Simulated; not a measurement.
Results of a calculation; reference values are marked as such.
Coulomb parameter of the 6d shell of the hassium ion Hs+ in the model configuration [Rn] 5f14 6d6 7s1, as a second difference U = [E(n + 0.5) + E(n - 0.5) - 2 E(n)] / (0.5)^2 with all orbitals relaxed. "Bare": the charge of the atom changes with n. "Screened": the 7s shell takes up the change at fixed total charge, which measures U(6d,6d) + U(7s,7s) - 2 U(6d,7s). Level of theory: scalar-relativistic Kohn-Sham, SCAN, spin-unpolarised, spherical densities, finite nucleus; meta-GGA in the generalised Kohn-Sham scheme; Fermi nuclear charge, rms radius 5.97 fm (estimated from 0.836 A^(1/3) + 0.57 fm) (a radial shooting solver on a logarithmic mesh with Libxc functionals).

| case | configuration | E - E(n) (eV) |
|---|---|---|
| start | [Rn] 5f14 6d6 7s1 | 0.000 |
| bare +0.5 | [Rn] 5f14 6d6.5 7s1 | -5.501 |
| bare -0.5 | [Rn] 5f14 6d5.5 7s1 | 7.866 |
| screened +0.5 | [Rn] 5f14 6d6.5 7s0.5 | 1.113 |
| screened -0.5 | [Rn] 5f14 6d5.5 7s1.5 | -1.060 |

U(bare) = 9.460 eV, U(screened by 7s) = 0.213 eV, against the Slater integral F0(6d,6d) = 12.425 eV with frozen orbitals.

Timing: 5 timed runs behind this needed 0.23 to 0.24 s of wall time each (median 0.23 s), on one thread (processor not recorded).
